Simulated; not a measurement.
Re+, configuration [Xe] 4f14 5d5 6s1 (the NIST ground configuration).

Method: scalar-relativistic Kohn-Sham, exchange-only B88, spin-polarised, spherical densities, finite nucleus; open shells are filled with parallel spins first (spin-orbit coupling, left out, can overturn this in heavy ions); Fermi nuclear charge, rms radius 5.3698 fm; computed with a radial shooting solver on a logarithmic mesh with Libxc functionals.

Energy parts (eV):
| part | energy |
|---|---|
| total | -454056.69 |
| kinetic | 501694.52 |
| electron-nucleus | -1123443.06 |
| Hartree | 176597.93 |
| exchange | -8906.08 |

Orbitals (lengths in bohr, moments of r in powers of bohr; <r^-3> diverges for s and p1/2):
orbital	occ.	eigenvalue (eV)	<1/r>	<r^-3>	<r>
1s up	1	-71650.02	88.72	-	0.01804
1s down	1	-71650.02	88.72	-	0.01804
2s up	1	-12428.87	20.76	-	0.07622
2s down	1	-12428.63	20.76	-	0.07622
2p up	3	-10850.52	18.75	20800	0.06834
2p down	3	-10850.32	18.75	20810	0.06834
3s up	1	-2882.037	7.690	-	0.1975
3s down	1	-2881.964	7.690	-	0.1974
3p up	3	-2416.443	7.086	4664	0.1979
3p down	3	-2416.361	7.086	4664	0.1979
3d up	5	-1887.755	6.691	595.5	0.1792
3d down	5	-1887.595	6.691	595.5	0.1792
4s up	1	-606.1320	3.274	-	0.4406
4s down	1	-605.9034	3.274	-	0.4406
4p up	3	-453.3533	2.972	1091	0.4686
4p down	3	-453.1346	2.971	1091	0.4686
4d up	5	-261.4905	2.647	119.7	0.5002
4d down	5	-261.2242	2.648	119.8	0.4999
5s up	1	-92.5580	1.287	-	1.040
5s down	1	-90.1775	1.302	-	1.030
5p up	3	-54.7282	1.081	160.0	1.216
5p down	3	-51.5047	1.101	167.4	1.197
4f up	7	-48.6573	2.158	20.88	0.5833
4f down	7	-48.1198	2.169	21.06	0.5780
5d up	5	-13.4362	0.7011	8.105	1.861
6s up	1	-13.2319	0.4481	-	2.824
5d down	0	-8.8547	0.7109	8.625	1.870
6p up	0	-7.2514	0.3371	14.08	3.724

The highest occupied level is 6s up at -13.232 eV. The electron density at the nucleus is 1.65e+06 e/bohr^3 (large components only). For comparison, the ionisation energy in NIST's Atomic Spectra Database is 16.6 eV (semi-empirical). In exact Kohn-Sham theory the highest level is minus the ionisation energy, but local and semilocal functionals leave it too shallow, through self-interaction and a potential that decays too fast; potentials with the right tail come closer. The density falls to 0.001 e/bohr^3 at r = 4.22 bohr. The spin density at the nucleus is 83.5 e/bohr^3 (1s 0.2, 2s -1.7, 3s 0.3, 4s 1.8, 5s -27.0, 6s 109.9). Summed over all electrons, <r^2> = 53.32 bohr^2, which gives a Langevin (diamagnetic) susceptibility term of -42.2 x 10^-6 cm^3/mol.

The calculation behind this took 0.42 s (wall time) on one thread (processor not recorded).
